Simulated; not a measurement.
Reaction (substitution at a C–C bond): `NCC(O)=S` + `BNC` → `BN(C)CN` + `OC=S`

Program: an electronic-structure code. Geometries: PBE0-D4/def2-TZVP. ΔE: electronic, gas phase. CCSD(T)/CBS adds triple-zeta CCSD(T) − MP2 to the extrapolated MP2 energy (def2 sets, frozen cores). This one scheme is used for every species. Functionals use def2-TZVPP. B3LYP here is the variant with VWN-RPA as its local correlation; programs differ in this. Each species was taken in one conformer, which may not be the lowest.

| species | B3LYP energy (Eh) |
| --- | --- |
| `NCC(O)=S` | -607.50151 |
| `BNC` | -121.40312 |
| `BN(C)CN` | -216.09816 |
| `OC=S` | -512.78531 |

Problem. Work out ΔE.

Solution. ΔE = (-216.09816) + (-512.78531) − (-607.50151) − (-121.40312) = 0.02116 Eh = +55.6 kJ/mol. CCSD(T)/CBS gives +53.6 kJ/mol.

Largest T1 diagnostic among the species: 0.018.

From PBE to PBE0 (25 % exact exchange), in def2-TZVPP and without D4, ΔE moves by +3.7 kJ/mol. In def2-TZVPP, CCSD(T) changes the Hartree–Fock value by −14.2 kJ/mol (the triples alone add −1.7 kJ/mol) and MP2 changes it by −12.2 kJ/mol.

Wall-clock times of runs on species here (5 to 14 atoms): PBE0-D4/def2-TZVPP single point (4 runs), 0.85 to 4.2 s each; CCSD(T)/def2-TZVPP single point (4 runs), 5 s to 2.3 min each. They ran on 2 to 4 threads of various AMD EPYC, Arm Neoverse and Intel Xeon processors. The hosts were shared with other jobs. The program was a development build.
